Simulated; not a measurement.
Spin states of [TeCl]+ (Cl[Te+]). Each multiplicity (1, 3) was relaxed separately, from its own r2SCANh/def2-TZVP with def2 ECPs geometry; that of the singlet:

```xyz
2

Te    -0.6443    -0.6761    -0.6034
Cl     0.6443     0.6761     0.6034
```

Charge 1. Energies are electronic, without zero-point terms. Only these multiplicities were tried. The multiplicity alone is fixed; the spatial state is the one that the search reached.

Results with frozen-core CCSD(T)/def2-TZVP with def2 ECPs (restricted for the singlet, unrestricted otherwise):

| state | ΔE (kcal/mol) | <S²> of the reference | point group | bonding | Hessian |
|---|---|---|---|---|---|
| singlet | 25.0 | 0.00 | C∞v | same bonds | minimum |
| triplet | 0.0 | 2.02 | C∞v | same bonds | minimum |

- singlet: Bond lengths (Å): Te1–Cl2 2.232.
- triplet: Bond lengths (Å): Te1–Cl2 2.236.

Frozen orbitals beyond the core potentials: 9. Spin–orbit coupling is left out, which matters for heavy atoms.
singlet: The log notes that the restricted HF determinant, a minimum among restricted ones, is lowered by spin polarisation, as is common in HF with low-lying triplets, stretched bonds or diradicals.
singlet: A triplet lies lower and the symmetry allows degenerate orbitals, so this restricted singlet may rest on one determinant of a state that needs two.
